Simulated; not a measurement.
Results of a calculation; reference values are marked as such.
Ca4+, configuration [Ne] 3s2 3p4 (the NIST ground configuration). Code: a radial shooting solver on a logarithmic mesh with Libxc functionals. Model: non-relativistic Kohn-Sham, SCAN, spin-unpolarised, spherical densities, point nucleus; meta-GGA in the generalised Kohn-Sham scheme.

Local quantities along the radius. ELF = 1/(1 + alpha^2) is the electron localisation function; alpha = (tau - tau_W)/tau_unif compares the Pauli kinetic energy density with that of the uniform gas.

r (bohr)	ELF	alpha
0.00282	1.000	0.01224
0.003556	1.000	0.01273
0.004485	1.000	0.01338
0.005656	1.000	0.01425
0.007132	1.000	0.01544
0.008995	1.000	0.01707
0.01134	1.000	0.01939
0.01442	0.999	0.02293
0.01819	0.999	0.02817
0.02293	0.999	0.03654
0.02892	0.997	0.05076
0.03648	0.994	0.07673
0.046	0.984	0.1283
0.05801	0.946	0.2401
0.07375	0.796	0.5066
0.093	0.474	1.054
0.1173	0.266	1.662
0.1479	0.302	1.519
0.1865	0.549	0.9055
0.2352	0.779	0.5332
0.2967	0.855	0.4124
0.3771	0.810	0.4843
0.4756	0.445	1.116
0.5998	0.109	2.863
0.7564	0.281	1.599
0.954	0.781	0.5289
1.203	0.873	0.3806
1.517	0.810	0.4848
1.929	0.529	0.9430
2.432	0.126	2.639
3.068	0.007	11.58
3.869	0.000	84.98

On this mesh the ELF has minima near r = 0.13, 0.60 bohr, which separate the shells, and maxima near 0.30 (0.85), 1.2 (0.87).

The calculation behind this took 0.07 s (wall time) on one thread (processor not recorded).
